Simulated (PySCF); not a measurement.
Several compounds and their computed core spectra got separated.

Theory: delta-SCF UKS SCAN, pcX-2 on the ionised atom, pcseg-1 elsewhere, spin-free X2C (PySCF). Geometries: PBE0-D3(BJ)/def2-SVP; isolated species, one conformer each.

Line lists (1s up to Mg, 2p3/2 beyond, nothing for Ge; areas count atoms within a level, one atom standing for each set equivalent by bonding):
1. C 1s: 290.57 (area 1), 292.07 (area 1) eV; O 1s: 537.43 eV
2. C 1s: 291.64 (area 2), 291.96 (area 2), 293.58 (area 1) eV; N 1s: 405.27 eV; O 1s: 536.39 eV
3. Si 2p3/2: 106.88 eV; P 2p3/2: 135.85 eV

Structures:
A. `CN1CCN(C)C1=O`
B. `P1[SiH2]P[SiH2]1`
C. `[O](CC)[GeH3]`

Task: Which list belongs to which compound?

Result: 
- 1 = C: no other candidate has this set of levels. C 1s: 290.57 methyl carbon, 292.07 sp3 carbon bound to oxygen; O 1s: 537.43 oxygen bonded to C and Ge.
- 2 = A: no other candidate has this set of levels. C 1s: 291.64 N-methyl carbon (×2), 291.96 sp3 carbon bound to nitrogen (×2), 293.58 urea-type carbonyl carbon; N 1s: 405.27 nitrogen bound to a carbonyl carbon (×2); O 1s: 536.39 carbonyl oxygen.
- 3 = B: no other candidate has this set of levels. Si 2p3/2: 106.88 SiH2 silicon (×2); P 2p3/2: 135.85 three-coordinate phosphorus (×2).

2p3/2 and 2p1/2 are the ΔSCF energy of one spin-free 2p hole plus the eigenvalues of a spin–orbit and ligand-field matrix of the shell.

Run times: 3 timed runs behind this (inputs of 10 to 18 atoms) took 22 to 65 s of wall time each, on one thread of Arm Neoverse V1 (where recorded). Some hosts were shared with other jobs.
